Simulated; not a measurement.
Reaction (formal exchange of groups at a B–C bond): `CBC(C)F` + `C[SeH]` → `CBC[SeH]` + `CCF`

Calculated with an electronic-structure code (gas phase, PBE0-D4/def2-TZVP geometries, no zero-point term in ΔE). CBS: MP2 limit from def2 TZ/QZ plus the TZ coupled-cluster correction, frozen cores. DFT in def2-TZVPP. B3LYP here is the variant with VWN-RPA as its local correlation; programs differ in this. For Se outer-core shells are correlated without core-valence functions, which leaves a few kJ/mol of doubt a bond. Scalar relativity is left out up to krypton. Each species was taken in one conformer, which may not be the lowest. Close contacts that the SMILES don't draw, and that count in the energies: Se···B 2.35 Å in `CBC[SeH]`.

Question: Is it downhill or uphill in electronic energy at CCSD(T)/CBS, and by how much? (Estimate.)

Answer: the program gave: Downhill: ΔE = -33.7 kJ/mol.

Question: What do these levels give: PBE0-D4, B3LYP-D4, ωB97X-V, ωB97M-V, B3LYP, SCS-MP2/def2-QZVPP? (Best estimate.)

Answer: Computed: PBE0-D4 -35.2, B3LYP-D4 -26.7, ωB97X-V -23.6, ωB97M-V -27.6, B3LYP -22.8, SCS-MP2/def2-QZVPP -33.8 kJ/mol.

Largest T1 diagnostic among the species: 0.011.

The D4 term adds −3.9 kJ/mol with B3LYP and −1.8 kJ/mol with PBE0; it sums over pairs of atoms, weighted by their polarisabilities, and B3LYP, whose exchange is more repulsive, gets the larger term. In def2-TZVPP, CCSD(T) changes the Hartree–Fock value by −26.9 kJ/mol (the triples alone add −4.9 kJ/mol) and MP2 changes it by −33.6 kJ/mol.

Wall-clock times of runs on species here (6 to 13 atoms): PBE0-D4/def2-TZVPP single point (4 runs), 1.5 to 2.6 s each; B97M-V/def2-TZVPP single point (3 runs), 5.5 to 8.5 s each; PBE0-D4/def2-TZVP relaxation (4 runs), 9.5 to 21 s each; CCSD(T)/def2-TZVPP single point (4 runs), 9.5 s to 2.9 min each. They ran on 2 to 4 threads of Arm Neoverse V2 (where recorded). Some hosts were shared, so the times are rough. The program was a development build.
